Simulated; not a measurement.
Reactions of C₂H₄O₃, SMILES `COC(=O)O`.

Calculated with an electronic-structure code (gas phase, PBE0-D4/def2-TZVP geometries, no zero-point term in ΔE). CCSD(T)/CBS is the MP2 limit (def2-TZVPP, def2-QZVPP) plus CCSD(T) − MP2 in def2-TZVPP, frozen cores. This one scheme is used for every species, atoms too. DFT in def2-TZVPP. B3LYP here is the variant with VWN-RPA as its local correlation; programs differ in this. No spin–orbit coupling; open shells (•) take unrestricted orbitals. Spin–orbit coupling would lower the free atoms: a little for C, O. Bonds to Se are less sure, by a few kJ/mol each and by 10 to 20 or more in all where they break to atoms, as the def2 sets lack core-valence functions. Scalar relativity is left out up to krypton. One conformer a species, not always the lowest.

```json
{"reaction": "`COC(=O)O` → 2 C• + 4 H• + 3 O•", "B3LYP-D4 (eV)": "39.09", "CCSD(T)/CBS(def2) (eV)": "39.17"}
{"reaction": "`COC(=O)O` → `CO[C]=O`• + `[OH]`•", "B3LYP-D4 (eV)": "4.84", "CCSD(T)/CBS(def2) (eV)": "5.08"}
{"reaction": "`COC(=O)O` + CH₄ → `COC(C)=O` + H₂O", "B3LYP-D4 (eV)": "0.26", "CCSD(T)/CBS(def2) (eV)": "0.14"}
{"reaction": "`COC(=O)O` + `C=CCC` → `C=C(CC)C(=O)O` + CH₃OH", "B3LYP-D4 (eV)": "0.17", "CCSD(T)/CBS(def2) (eV)": "0.11"}
{"reaction": "`COC(=O)O` → `[CH2]` (triplet) + `O=C(O)O`", "B3LYP-D4 (eV)": "4.03", "CCSD(T)/CBS(def2) (eV)": "4.07"}
{"reaction": "`COC(=O)O` → `O=[C]O`• + `C[O]`•", "B3LYP-D4 (eV)": "4.40", "CCSD(T)/CBS(def2) (eV)": "4.78"}
{"reaction": "`COC(=O)O` + H₂ → `COC=O` + H₂O", "B3LYP-D4 (eV)": "-0.18", "CCSD(T)/CBS(def2) (eV)": "-0.26"}
{"reaction": "`COC(=O)O` + `O[Si]S` → `CS[Si]O` + `O=C(O)O`", "B3LYP-D4 (eV)": "-0.39", "CCSD(T)/CBS(def2) (eV)": "-0.44"}
{"reaction": "`COC(=O)O` + `CBO` → `CBOC(=O)O` + CH₃OH", "B3LYP-D4 (eV)": "0.45", "CCSD(T)/CBS(def2) (eV)": "0.45"}
{"reaction": "`COC(=O)O` + `ClB[SeH]` → `C[Se]BCl` + `O=C(O)O`", "B3LYP-D4 (eV)": "-0.40", "CCSD(T)/CBS(def2) (eV)": "-0.44"}
```

Largest T1 diagnostic: 0.022, for `O=[C]O`•.

Wall times of runs on species here (2 to 15 atoms): PBE0-D4/def2-TZVPP single point (21 runs), 0.05 to 6 s each on 2 to 4 threads, plus one NVIDIA H100 GPU for one of the runs; PBE0-D4/def2-TZVP vibrational analysis (19 runs), 0.15 s to 2.5 min each on 2 to 4 threads, plus one NVIDIA H100 GPU for one of the runs. They ran on various AMD EPYC and Arm Neoverse processors (where recorded). Some hosts and some GPUs were shared, so the times are rough. The program was a development build.
